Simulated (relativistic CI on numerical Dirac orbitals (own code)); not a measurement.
**Electric-dipole lines of Lr⁵²⁺**

Calculated at this level of theory: Dirac-Coulomb-Breit CI, separate exchange-only KLI orbitals for each configuration, a model potential for QED, unscaled Slater integrals (own radial code, finite nucleus).

Configurations in the expansion (outside the closed core [Ar] 3d10): 4s²4p⁶4d¹⁰4f⁵, 4s²4p⁶4d⁹4f⁶, 4s²4p⁶4d¹⁰4f⁴5s, 4s²4p⁵4d¹⁰4f⁶, 4s²4p⁶4d¹⁰4f⁴5p, 4s²4p⁶4d¹⁰4f³5s², 4s4p⁶4d¹⁰4f⁶, 4s²4p⁶4d¹⁰4f³5s5p, 4s²4p⁶4d¹⁰4f⁴5d, 4s²4p⁶4d¹⁰4f³5p², 4s²4p⁶4d¹⁰4f³5s5d, 4p⁶4d¹⁰4f⁷, 4s²4p⁵4d¹⁰4f⁴5s². Levels of other configurations are missing.

```
λ vac (Å)                      Lower                      Upper   A (s⁻¹)        gf  Branching (%)
   28.001   4s²4p⁶4d¹⁰4f⁵ ⁴G°5/2 [1]   4s²4p⁶4d⁹4f⁶ ⁴G5/2 [391]  1.96e+12  1.38e+00           93.1
   28.084   4s²4p⁶4d¹⁰4f⁵ ⁴G°5/2 [1]   4s²4p⁶4d⁹4f⁶ ²F5/2 [386]  1.20e+11  8.50e-02           67.3
   28.100   4s²4p⁶4d¹⁰4f⁵ ⁴G°5/2 [1]   4s²4p⁶4d⁹4f⁶ ⁶G5/2 [384]  3.22e+11  2.28e-01           62.0
   28.116   4s²4p⁶4d¹⁰4f⁵ ⁴G°5/2 [1]   4s²4p⁶4d⁹4f⁶ ²F5/2 [380]  1.15e+12  8.18e-01           84.8
   28.224   4s²4p⁶4d¹⁰4f⁵ ⁴G°5/2 [1]   4s²4p⁶4d⁹4f⁶ ⁴D7/2 [367]  1.53e+11  1.46e-01           56.9
   28.310   4s²4p⁶4d¹⁰4f⁵ ⁴G°5/2 [1]   4s²4p⁶4d⁹4f⁶ ⁴H7/2 [361]  2.72e+12  2.62e+00           98.3
   28.325   4s²4p⁶4d¹⁰4f⁵ ⁴G°5/2 [1]   4s²4p⁶4d⁹4f⁶ ⁴F5/2 [358]  7.60e+10  5.48e-02           13.4
   28.382   4s²4p⁶4d¹⁰4f⁵ ⁴G°5/2 [1]   4s²4p⁶4d⁹4f⁶ ⁴H7/2 [350]  3.01e+11  2.91e-01           91.2
   28.415   4s²4p⁶4d¹⁰4f⁵ ⁴G°5/2 [1]   4s²4p⁶4d⁹4f⁶ ⁴H7/2 [347]  1.83e+12  1.77e+00           97.3
   28.564   4s²4p⁶4d¹⁰4f⁵ ⁴G°5/2 [1]   4s²4p⁶4d⁹4f⁶ ⁴H7/2 [338]  1.83e+11  1.79e-01           95.0
   28.604   4s²4p⁶4d¹⁰4f⁵ ⁴G°5/2 [1]   4s²4p⁶4d⁹4f⁶ ⁴H7/2 [334]  1.12e+11  1.09e-01           79.5
   29.472   4s²4p⁶4d¹⁰4f⁵ ⁴G°5/2 [1]   4s²4p⁶4d⁹4f⁶ ⁴F3/2 [260]  1.44e+12  7.50e-01           99.4
   29.567   4s²4p⁶4d¹⁰4f⁵ ⁶H°7/2 [2]   4s²4p⁶4d⁹4f⁶ ⁶G5/2 [384]  1.38e+11  1.09e-01           26.6
   29.584   4s²4p⁶4d¹⁰4f⁵ ⁶H°7/2 [2]   4s²4p⁶4d⁹4f⁶ ²F5/2 [380]  1.68e+11  1.33e-01           12.4
   29.623   4s²4p⁶4d¹⁰4f⁵ ⁶H°7/2 [2]   4s²4p⁶4d⁹4f⁶ ⁴I9/2 [377]  1.21e+11  1.59e-01           79.6
   29.644   4s²4p⁶4d¹⁰4f⁵ ⁴F°3/2 [4]   4s²4p⁶4d⁹4f⁶ ⁴G5/2 [391]  1.01e+11  7.95e-02            4.8
   29.701   4s²4p⁶4d¹⁰4f⁵ ⁶H°5/2 [3]   4s²4p⁶4d⁹4f⁶ ⁴D3/2 [381]  2.28e+11  1.21e-01           55.9
   29.702   4s²4p⁶4d¹⁰4f⁵ ⁶H°7/2 [2]   4s²4p⁶4d⁹4f⁶ ⁴H9/2 [369]  4.60e+11  6.09e-01           73.8
   29.816   4s²4p⁶4d¹⁰4f⁵ ⁶H°7/2 [2]   4s²4p⁶4d⁹4f⁶ ⁴F5/2 [358]  2.79e+11  2.23e-01           49.1
   29.843  4s²4p⁶4d¹⁰4f⁵ ²L°15/2 [6]  4s²4p⁶4d⁹4f⁶ ⁸H17/2 [394]  3.84e+10  9.22e-02           87.6
   29.918   4s²4p⁶4d¹⁰4f⁵ ²H°9/2 [7]  4s²4p⁶4d⁹4f⁶ ⁴G11/2 [395]  1.89e+11  3.05e-01           57.2
   29.936   4s²4p⁶4d¹⁰4f⁵ ⁶H°5/2 [3]   4s²4p⁶4d⁹4f⁶ ⁴F5/2 [358]  1.16e+11  9.36e-02           20.4
   29.938   4s²4p⁶4d¹⁰4f⁵ ⁴F°3/2 [4]   4s²4p⁶4d⁹4f⁶ ⁴D1/2 [366]  3.14e+11  8.44e-02           45.7
   30.099   4s²4p⁶4d¹⁰4f⁵ ⁶F°1/2 [5]   4s²4p⁶4d⁹4f⁶ ⁴D1/2 [366]  3.52e+11  9.56e-02           51.1
   30.122   4s²4p⁶4d¹⁰4f⁵ ²H°9/2 [7]  4s²4p⁶4d⁹4f⁶ ⁴G11/2 [376]  1.49e+11  2.44e-01           57.3
   30.188   4s²4p⁶4d¹⁰4f⁵ ²H°9/2 [7]   4s²4p⁶4d⁹4f⁶ ⁴H9/2 [369]  8.46e+10  1.16e-01           13.6
   30.264   4s²4p⁶4d¹⁰4f⁵ ⁴F°3/2 [4]   4s²4p⁶4d⁹4f⁶ ⁴F3/2 [340]  1.35e+11  7.43e-02           42.3
   30.284  4s²4p⁶4d¹⁰4f⁵ ²L°15/2 [6]  4s²4p⁶4d⁹4f⁶ ⁶I17/2 [352]  1.05e+11  2.61e-01           92.6
   30.640  4s²4p⁶4d¹⁰4f⁵ ⁴I°11/2 [8]  4s²4p⁶4d⁹4f⁶ ⁴I13/2 [342]  5.11e+10  1.01e-01           69.4
   30.666  4s²4p⁶4d¹⁰4f⁵ ²L°15/2 [6]  4s²4p⁶4d⁹4f⁶ ⁴K17/2 [323]  7.55e+10  1.91e-01           91.8
```

Terms are leading LS components. Brackets give the number of a level in order of energy, since labels repeat. The list gives strong lines, with weight on those to low levels, without lines whose two gauges differ by over a factor of 2.5, among the lowest 400 of 9793 levels, so that lines to higher ones, which can be the strongest, are missing. Levels whose partners in the same complex of configurations lie outside the list can be far off, and so can their lines. Rates are taken at the computed energies, electric ones in the length gauge.

At this charge energies of transitions that change n are usually good to better than 1 %, and those within a shell (Δn = 0) to a few per cent.

LS names give the leading component of a level, which can be under half, so a name can repeat, a term be missing and a line seem to break the LS rules.

The run behind this took 11 s of wall time on one thread (processor not recorded).
